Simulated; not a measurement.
The numbers below are computed, except where a source is named.
Exchange energies: the exact (Fock) value of the Kohn-Sham orbitals and density-functional approximations, as 100 (|E| - |E exact|)/|E exact|, negative where the magnitude is too small. Species: Lr3+ [Rn] 5f14; Kr [Kr]; In2+ [Kr] 4d10 5s1. Code: a radial shooting solver on a logarithmic mesh with Libxc functionals. Model: non-relativistic Kohn-Sham, PBE, spin-polarised, spherical densities, point nucleus. Every spin shell is full or empty, so the densities are truly spherical. Functionals are evaluated on that one density, not self-consistently.

functional           Lr3+        Kr      In2+
exact (hartree)  -519.344  -93.7540  -153.367
LDA                 -3.36     -5.51     -4.90
B88                 +0.08     +0.07     +0.02
PBE                 -0.31     -0.40     -0.43
RPBE                -0.21     -0.15     -0.23
OPTX                +2.22     +0.89     +1.22
SOGGA               -1.60     -2.53     -2.30
G96                 +0.50     +0.34     +0.34
EV93                -0.55     -0.02     -0.28
APBE                +0.22     +0.44     +0.31
TPSS                -0.46     -0.09     -0.28
SCAN                +0.01     +0.27     +0.17
Tao-Mo              -0.80     -0.65     -0.81

Cost: 3 timed runs behind this took 0.45 to 0.78 s of wall time each, on one thread (processor not recorded).
